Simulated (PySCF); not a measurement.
Species: (MeGaS)3 ring, C3H9Ga3S3.
Structure used (PBE0-D3(BJ)/def2-SVP), in Å, numbered top down from 1:
```
atom  x, y, z in Å
Ga1   -1.4362    0.1269   -1.5458
C2    -2.7868    0.2284   -2.9578
S3    -1.1338    1.9605   -0.3557
Ga4    0.3117    1.6533    1.2873
C5     0.4881    3.1191    2.5720
S6     1.5975   -0.1055    1.6535
Ga7    1.1728   -1.7441    0.2354
C8     2.2652   -3.3586    0.4087
S9    -0.3740   -1.7967   -1.3379
H10   -3.3095   -0.7331   -3.0637
H11   -3.5141    1.0244   -2.7449
H12   -2.2911    0.4559   -3.9147
H13   -0.3334    3.0547    3.3029
H14    0.4170    4.0923    2.0653
H15    1.4422    3.0517    3.1132
H16    3.3294   -3.0912    0.4884
H17    1.9818   -3.8983    1.3256
H18    2.1167   -4.0227   -0.4542
```

Level of theory: PBE0-D3(BJ)/def2-SVP geometry optimisation, gas phase (PySCF).

Which atoms are bound to Ga1, and at what distances?

3 atoms: C2 1.957 Å, S3 2.207 Å, S9 2.207 Å. The nearest atom not counted as bound is H12, at 2.54 Å.

List the angles at Ga1.

```json
{"angle": "S3–Ga1–S9", "degrees": "127.4", "distance of the outer atoms (Å)": "3.96"}
{"angle": "C2–Ga1–S9", "degrees": "116.5", "distance of the outer atoms (Å)": "3.54"}
{"angle": "C2–Ga1–S3", "degrees": "116.1", "distance of the outer atoms (Å)": "3.54"}
```

What is the shape at Ga1?

Planar: angles 127.4°, 116.5° and 116.1°, sum 360.0°, 0.01 Å off the plane of its three neighbours.

Give some angles away from the centre.

Ga1–S3–Ga4 112.0°, S6–Ga7–C8 116.6°, Ga1–S9–Ga7 112.6°.

Charge 0, singlet. No frequency check.

One conformer stands for the species.

The PBE0-D3(BJ)/def2-SVP geometry optimisation behind this (18 atoms in its input) took 3.3 min of wall time on 2 threads of AMD EPYC 9R45, with a peak memory of 2 GiB. The host was shared, so the time is rough.
